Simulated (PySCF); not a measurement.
# A survey of ¹⁹F NMR shifts

Averaged over atoms made equivalent by symmetry, fast rotation or ring inversion, gas phase, a single conformation, non-relativistic Hamiltonian. Geometry from GFN2-xTB; σ from GIAO-PBE0/pcSseg-1; PySCF 2.14.

Shieldings were converted by a linear fit to measured shifts: ¹⁹F: δ = 146.13 − 0.903σ +14.6 on sp3 carbon (rms 6.0 ppm, 223 shifts, 7.0 ppm with the 5 outliers that the fit left out vs CFCl3, solution or neat liquid). A few per cent of atoms miss by over 2 rms, more outside the fitted compound classes.

Match the shifts -92.8, -111.2, -173.7, -183.4 ppm to `C=C1C[C@H](F)C(=C)C1=C`, `C=CC(=C)C1=C[C@H](F)C1`, `C=CC1=CCCC(F)=C1`, `CC(C)(C)C(C)(F)F`.

Results:

-92.8: C=CC1=CCCC(F)=C1 (vinylic fluorine); -111.2: CC(C)(C)C(C)(F)F (fluorine of a CF2 group); -173.7: C=CC(=C)C1=C[C@H](F)C1 (fluorine on an sp3 carbon); -183.4: C=C1C[C@H](F)C(=C)C1=C (fluorine on an sp3 carbon).

Cost: 4 timed runs behind this (PBE0/pcSseg-1 NMR shielding; inputs of 18 to 20 atoms) needed 36 s to 2.6 min of wall time each, on one thread of Arm Neoverse N1 or Intel Xeon at 2.5 GHz (where recorded). Some hosts were shared with other jobs.
